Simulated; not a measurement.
One start relaxed at several levels (unnamed code in def2-TZVP; correlated levels with the program's default frozen cores; the program runs unrestricted): ZnH2, multiplicity 3.

```xyz
3

Zn     0.0051    -0.0100     0.0302
H      0.2536    -1.4619     0.0694
H     -0.2587     1.4719    -0.0997
```
Charge 0, spin multiplicity 3.

MP2 started from a stationary point reached with r2SCANh/def2-TZVP; CCSD(T) started from a stationary point reached with r2SCANh/def2-TZVP. Bonds are judged by distance (1.2 times the sum of covalent radii, 1.32 for bridging hydrogen, 1.5 where pieces are held stiffly; atoms across a flat four-ring of two O, N, S or halogen bridges, and doubly bridged s-block atoms, are not joined).

The multiplicity alone is fixed; the levels may sit in different spatial states.

```tsv
level	first stationary point	lowering from it (kcal/mol)	final structure	point group	Zn–H bonds (Å)	lowest mode (cm⁻¹)	rough cost (core-s, shared machine)
r2SCANh	minimum	0.0	same bonds, bent, 63°, with the ligands H···H only 1.79 Å apart	C2v	1.701	639	90
CAM-B3LYP	minimum	0.0	same bonds, bent, 63°, with the ligands H···H only 1.80 Å apart	C2v	1.712	657	60
MP2	minimum	0.0	same bonds, bent, 60°, with the ligands H···H only 1.69 Å apart	C2v	1.684	605	50 (from a pre-relaxed start)
CCSD(T)	minimum	0.0	same bonds, bent, 61°, with the ligands H···H only 1.74 Å apart	C2v	1.715	558	800 (from a pre-relaxed start)
```

r2SCANh: At this level the state lies 67.0 kcal/mol above the end found at multiplicity 1.
r2SCANh: At the end point <S²> = 2.02.
CAM-B3LYP: At this level the state lies 73.1 kcal/mol above the end found at multiplicity 1.
CAM-B3LYP: At the end point <S²> = 2.01.
MP2: At this level the state lies 74.1 kcal/mol above the end found at multiplicity 1.
MP2, CCSD(T): At the end point <S²> of the reference = 2.03.
MP2, CCSD(T): Frozen core orbitals: 5, fewer than the noble-gas cores hold.
CCSD(T): At this level the state lies 72.8 kcal/mol above the end found at multiplicity 1.
